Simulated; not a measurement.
Nudged elastic band run: BBrCl₂H₂

Input:

```yaml
crystal:
  periodic: [false, false, false]
  atoms:
    - { symbol: B, position_ang: [-0.011095, 0.643712, -0.370642] }
    - { symbol: H, position_ang: [-0.007779, 0.860939, 0.795629] }
    - { symbol: Cl, position_ang: [1.504541, 0.534972, -1.236464] }
    - { symbol: Cl, position_ang: [-1.532066, 0.460337, -1.21431] }
    - { symbol: Br, position_ang: [0.093052, -3.057698, 1.419784] }
    - { symbol: H, position_ang: [0.089347, -2.527561, 2.725203] }
basis:
  gaussian: { orbitals: def2-SVP }
hamiltonian:
  xc: hf
neb:
  order_check: false
  images: 7
  f_tol: 0.05
  max_iterations: 60
  final_atoms:
    - { symbol: B, position_ang: [0.02310104, -0.68775231, -0.90401574] }
    - { symbol: H, position_ang: [0.00418624, 0.28646357, 2.82624418] }
    - { symbol: Cl, position_ang: [1.51228267, 0.20460686, -1.09166675] }
    - { symbol: Cl, position_ang: [-1.51016311, 0.13596823, -1.04699729] }
    - { symbol: Br, position_ang: [0.07114744, -2.56702845, -0.5495123] }
    - { symbol: H, position_ang: [0.03544572, -0.45755689, 2.88514789] }
  initial_path:
    images:
      - { positions_ang: [[-0.011095, 0.643712, -0.370642], [-0.007779, 0.860939, 0.795629], [1.504541, 0.534972, -1.236464], [-1.532066, 0.460337, -1.21431], [0.093052, -3.057698, 1.419784], [0.089347, -2.527561, 2.725203]] }
      - { positions_ang: [[-0.00852424, 0.48626318, -0.27267504], [-0.00561323, 0.63352873, 0.98670957], [1.53064632, 0.41451101, -1.15477879], [-1.55220817, 0.35783672, -1.13730395], [0.09469539, -2.85144027, 1.23188827], [0.07700393, -2.12599837, 2.46535995]] }
      - { positions_ang: [[-0.00595348, 0.32881436, -0.17470809], [-0.00344745, 0.40611846, 1.17779014], [1.55675164, 0.29405003, -1.07309358], [-1.57235034, 0.25533644, -1.0602979], [0.09633878, -2.64518255, 1.04399254], [0.06466086, -1.72443574, 2.20551689]] }
      - { positions_ang: [[-0.00338272, 0.17136554, -0.07674113], [-0.00128168, 0.17870819, 1.36887071], [1.58285696, 0.17358904, -0.99140837], [-1.59249251, 0.15283617, -0.98329185], [0.09798217, -2.43892482, 0.8560968], [0.0523178, -1.32287312, 1.94567384]] }
      - { positions_ang: [[-0.00081196, 0.01391672, 0.02122583], [0.00088409, -0.04870208, 1.55995127], [1.60896227, 0.05312805, -0.90972316], [-1.61263468, 0.05033589, -0.9062858], [0.09962555, -2.23266709, 0.66820107], [0.03997473, -0.92131049, 1.68583079]] }
      - { positions_ang: [[0.00516629, -0.16150054, -0.21008457], [0.00170963, 0.03508933, 1.8765245], [1.58479237, 0.09099775, -0.95520906], [-1.58701679, 0.07174397, -0.94146367], [0.09250602, -2.31625743, 0.36377273], [0.03884248, -0.80537209, 1.98566006]] }
      - { positions_ang: [[0.01114454, -0.3369178, -0.44139496], [0.00253517, 0.11888074, 2.19309773], [1.56062247, 0.12886745, -1.00069496], [-1.5613989, 0.09315206, -0.97664154], [0.0853865, -2.39984777, 0.05934439], [0.03771023, -0.68943369, 2.28548934]] }
      - { positions_ang: [[0.01712279, -0.51233505, -0.67270535], [0.00336071, 0.20267215, 2.50967095], [1.53645257, 0.16673715, -1.04618085], [-1.535781, 0.11456015, -1.01181941], [0.07826697, -2.48343811, -0.24508395], [0.03657797, -0.57349529, 2.58531862]] }
      - { positions_ang: [[0.02310104, -0.68775231, -0.90401574], [0.00418624, 0.28646357, 2.82624418], [1.51228267, 0.20460686, -1.09166675], [-1.51016311, 0.13596823, -1.04699729], [0.07114744, -2.56702845, -0.5495123], [0.03544572, -0.45755689, 2.88514789]] }
```

Run as:

```bash
$ dft run input.yaml --threads 1 --pin off --max-ram 2048MiB --backend cpu --events-out ev --progress --plain --runs-dir out
```

Output, in part (warnings, iteration lines, the closing report on the highest movable image, with atoms numbered from 0):

```
NEB end point (image 0): max|allowed force component| = 2.908e-2 eV/Å (the criterion of neb.relax_end_points is 1.000e-2)
NEB end point (image 8): max|allowed force component| = 1.308e-2 eV/Å (the criterion of neb.relax_end_points is 1.000e-2)
NEB iter   1: max|band force component| = 4.085e0 eV/Å  barrier→ = 3.8401 eV  barrier← = 3.9706 eV  Δτ_max = 0.2000 Å  (318 SCF iters)
NEB iter   2: max|band force component| = 2.498e0 eV/Å  barrier→ = 2.2980 eV  barrier← = 2.4285 eV  Δτ_max = 0.2000 Å  (241 SCF iters)
NEB iter   3: max|band force component| = 4.648e0 eV/Å  barrier→ = 1.9844 eV  barrier← = 2.1150 eV  Δτ_max = 0.1012 Å  (222 SCF iters)
NEB iter   4: max|band force component| = 2.188e0 eV/Å  barrier→ = 1.9618 eV  barrier← = 2.0924 eV  Δτ_max = 0.0506 Å  (226 SCF iters)
NEB iter   5: max|band force component| = 9.466e-1 eV/Å  barrier→ = 1.8952 eV  barrier← = 2.0257 eV  Δτ_max = 0.1001 Å  (225 SCF iters)
NEB iter   6: max|band force component| = 1.228e0 eV/Å  barrier→ = 1.9030 eV  barrier← = 2.0335 eV  Δτ_max = 0.0502 Å  (231 SCF iters)
NEB iter   7: max|band force component| = 5.263e-1 eV/Å  barrier→ = 1.9259 eV  barrier← = 2.0564 eV  Δτ_max = 0.0995 Å  (234 SCF iters)
NEB iter   8: max|band force component| = 7.805e-1 eV/Å  barrier→ = 1.9132 eV  barrier← = 2.0438 eV  Δτ_max = 0.0500 Å  (232 SCF iters)
NEB iter   9: max|band force component| = 4.436e-1 eV/Å  barrier→ = 1.9205 eV  barrier← = 2.0511 eV  CI = image 4  Δτ_max = 0.0503 Å  (232 SCF iters)
NEB iter  10: max|band force component| = 5.584e-1 eV/Å  barrier→ = 1.9192 eV  barrier← = 2.0498 eV  CI = image 4  Δτ_max = 0.0250 Å  (226 SCF iters)
NEB iter  11: max|band force component| = 6.513e-1 eV/Å  barrier→ = 1.9192 eV  barrier← = 2.0498 eV  CI = image 4  Δτ_max = 0.0125 Å  (228 SCF iters)
NEB iter  12: max|band force component| = 1.899e-1 eV/Å  barrier→ = 1.9197 eV  barrier← = 2.0502 eV  CI = image 4  Δτ_max = 0.0206 Å  (209 SCF iters)
NEB iter  13: max|band force component| = 1.856e-1 eV/Å  barrier→ = 1.9196 eV  barrier← = 2.0501 eV  CI = image 4  Δτ_max = 0.0250 Å  (205 SCF iters)
NEB iter  14: max|band force component| = 2.068e-1 eV/Å  barrier→ = 1.9193 eV  barrier← = 2.0499 eV  CI = image 4  Δτ_max = 0.0125 Å  (195 SCF iters)
NEB iter  15: max|band force component| = 3.284e-1 eV/Å  barrier→ = 1.9191 eV  barrier← = 2.0496 eV  CI = image 4  Δτ_max = 0.0063 Å  (199 SCF iters)
NEB iter  16: max|band force component| = 1.625e-1 eV/Å  barrier→ = 1.9190 eV  barrier← = 2.0496 eV  CI = image 4  Δτ_max = 0.0125 Å  (205 SCF iters)
NEB iter  17: max|band force component| = 3.785e-1 eV/Å  barrier→ = 1.9190 eV  barrier← = 2.0495 eV  CI = image 4  Δτ_max = 0.0063 Å  (207 SCF iters)
NEB iter  18: max|band force component| = 1.407e-1 eV/Å  barrier→ = 1.9190 eV  barrier← = 2.0495 eV  CI = image 4  Δτ_max = 0.0031 Å  (173 SCF iters)
NEB iter  19: max|band force component| = 8.303e-2 eV/Å  barrier→ = 1.9190 eV  barrier← = 2.0495 eV  CI = image 4  Δτ_max = 0.0063 Å  (172 SCF iters)
NEB iter  20: max|band force component| = 6.601e-2 eV/Å  barrier→ = 1.9190 eV  barrier← = 2.0495 eV  CI = image 4  Δτ_max = 0.0031 Å  (180 SCF iters)
NEB iter  21: max|band force component| = 8.078e-2 eV/Å  barrier→ = 1.9190 eV  barrier← = 2.0495 eV  CI = image 4  Δτ_max = 0.0016 Å  (174 SCF iters)
NEB iter  22: max|band force component| = 1.794e-2 eV/Å  barrier→ = 1.9190 eV  barrier← = 2.0495 eV  CI = image 4  Δτ_max = 0.0000 Å  (413 SCF iters)
Total energy: -95692.94055604 eV, -3516.6507024297 hartree
Atom 0 at     0.015108    -0.235997     0.068988 Å, force    -0.001519     0.000532    -0.000798 eV/Å
Atom 1 at     0.013297     0.165813     1.301342 Å, force     0.000458    -0.000090     0.000085 eV/Å
Atom 2 at     1.549715     0.173108    -0.705025 Å, force    -0.000072    -0.000216     0.000729 eV/Å
Atom 3 at    -1.544605     0.106128    -0.687258 Å, force     0.000711    -0.000315     0.000301 eV/Å
Atom 4 at     0.066758    -2.442827     0.757198 Å, force    -0.000008    -0.000349     0.000000 eV/Å
Atom 5 at     0.035727    -0.851524     1.383955 Å, force     0.000429     0.000437    -0.000316 eV/Å
Dipole moment:    -0.001642     0.173383     0.358146 e Å
```

The forces met the threshold. Neighbouring images differ by up to 1.4 eV, so the band resolves the path poorly. A vibrational analysis at the climbing image gives one clearly imaginary mode, 1261i cm⁻¹: a first-order saddle point. The orbitals stay closed-shell, which can raise the energy where a bond breaks towards radicals; this wasn't checked here.

Final band (atoms are numbered from 1 in the order of the input):

```tsv
image	path coordinate (Å)	energy (eV)	B1–H2 (Å)	Br5–H6 (Å)	B1–Br5 (Å)
0	0.00	0.00	1.19	1.41	4.11
1	0.74	0.01	1.19	1.41	3.80
2	1.48	0.09	1.19	1.41	3.54
3	2.21	0.50	1.19	1.42	2.97
4	2.95	1.92	1.30	1.71	2.31
5	3.68	0.70	1.89	2.31	1.98
6	4.41	0.02	2.59	2.90	1.92
7	5.14	-0.12	3.23	3.49	1.91
8	5.87	-0.13	3.86	4.03	1.91
```

Time of the run: 3.6 min on 1 thread of Intel(R) Xeon(R) 6975P-C (Granite Rapids) (shared host), peak memory 0.21 GiB.
